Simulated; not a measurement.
Values are calculated unless marked as measured or tabulated.
All-electron atom: Be3+ in 1s0.5 2s0.5 (fractional occupations, a model configuration).

Code: a radial shooting solver on a logarithmic mesh with Libxc functionals. Model: scalar-relativistic Kohn-Sham, PBE, spin-polarised, spherical densities, point nucleus; open shells are filled with parallel spins first.

Energy parts (eV):
| part | energy |
|---|---|
| total | -138.373 |
| kinetic | 138.312 |
| electron-nucleus | -274.320 |
| Hartree | 16.187 |
| exchange-correlation | -18.552 |

Orbitals (lengths in bohr, moments of r in powers of bohr; <r^-3> diverges for s and p1/2; r(max) is where P^2 peaks):
| orbital | occ. | eigenvalue (eV) | <1/r> | <r^4> | <r^-3> | r(max) |
|---|---|---|---|---|---|---|
| 1s up | 0.5 | -208.5630 | 4.088 | 0.08258 | - | 0.2439 |
| 2s up | 0.5 | -45.6638 | 0.9523 | 12.81 | - | 1.339 |
| 2p up | 0 | -43.7336 | 0.9419 | 8.578 | 2.308 | 1.084 |
| 3d up | 0 | -17.3876 | 0.4116 | 137.6 | 0.1258 | 2.443 |

The highest occupied level is 2s up at -45.664 eV. Spin moment in Bohr magnetons: 1.

Timing: the run behind this took 0.09 s of wall time on one thread of Arm Neoverse N1. The host was shared with other jobs.
